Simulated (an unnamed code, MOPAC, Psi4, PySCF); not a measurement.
System: NH₄, charge 0, multiplicity 2. SMILES: N.[H]
Coordinates optimised at B3LYP-D3(BJ)/def2-TZVP (unnamed code):
```xyz
5

N      0.1718     0.2172     0.1794
H     -0.2917    -0.4540     0.7796
H     -0.5334     0.6893    -0.3733
H      0.7830    -0.2884    -0.4502
H     -1.1605    -1.4673    -1.2118
```
Charge 0, spin multiplicity 2.

Wanted: vertical electron affinity to the singlet, in eV. Conventions: 6-31G* and kin with 6d, 5d where marked; open shells spin-unrestricted; non-relativistic; spin-orbit terms left out; PM7 with its own dispersion and hydrogen-bond terms; no dispersion term unless named; valence correlation only; each state is the SCF solution reached for its charge and spin; 6-311+G** with 5d. First-principles rows: single points at B3LYP-D3(BJ) geometries (unnamed code). Semi-empirical rows: differences of heats of formation at the shared geometry for vertical values. Anions need diffuse functions, which STO-3G, LANL2DZ, def2-SVP, cc-pVDZ and Pople sets without + lack.

| level | program | vertical electron affinity to the singlet (eV) |
|---|---|---|
| PM6 | MOPAC | -2.50 |
| PM7 | MOPAC | -2.37 |
| MNDO | MOPAC | -0.44 |
| HF/6-31G* | unnamed code | -1.76 |
| HF/6-311+G** | unnamed code | -0.69 |
| PBE/6-31G* | unnamed code | -0.81 |
| B3LYP/STO-3G | unnamed code | -6.57 |
| B3LYP/3-21G | unnamed code | -1.12 |
| B3LYP/6-31G* | unnamed code | -0.64 |
| M06-2X/6-31G* (5d) | PySCF | -0.78 |
| wB97X-D/6-31G* | Psi4 | -0.63 |
| MP2/6-31G* | unnamed code | -1.53 |
| MP2/6-311+G** | unnamed code | -0.11 |
| PBE/def2-TZVPD | unnamed code | 0.49 |
| B3LYP/def2-TZVPD | unnamed code | 0.63 |
| M06-2X/def2-TZVPD | PySCF | 0.50 |

No value to compare with is used here. The 13 habitual levels span -6.57 (B3LYP/STO-3G) to -0.11 eV (MP2/6-311+G**); B3LYP/def2-TZVPD gives 0.63.

The levels are drawn from those run, B3LYP/6-31G* more often than the rest, none by its result; left out are runs that failed, that the program found above a lower state of the same kind, or whose <S^2> lies over 0.5 above the pure value.
